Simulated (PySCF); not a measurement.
Fine-structure interval along the 9-electron series

Calculated with PySCF 2.14 and a two-component X2C-1e Hamiltonian (Gaussian nucleus, no Breit or QED terms), each ion in its own even-tempered basis scaled to its charge; GMP2 freezes nothing and drops the highest virtual spinors. Values in cm⁻¹.

```
  ion  configuration  GHF (screened spin-orbit)  GMP2 (screened spin-orbit)  GHF (bare spin-orbit)
Db⁹⁶⁺   [He] 2s2 2p5                   62652000                    62656000               64305000
Bh⁹⁸⁺   [He] 2s2 2p5                   69369000                    69373000               71200000
```

Problem. Fill in the row of Sg⁹⁷⁺.

Solution. configuration: [He] 2s2 2p5; GHF (screened spin-orbit): 65927000; GMP2 (screened spin-orbit): 65931000; GHF (bare spin-orbit): 67666000.
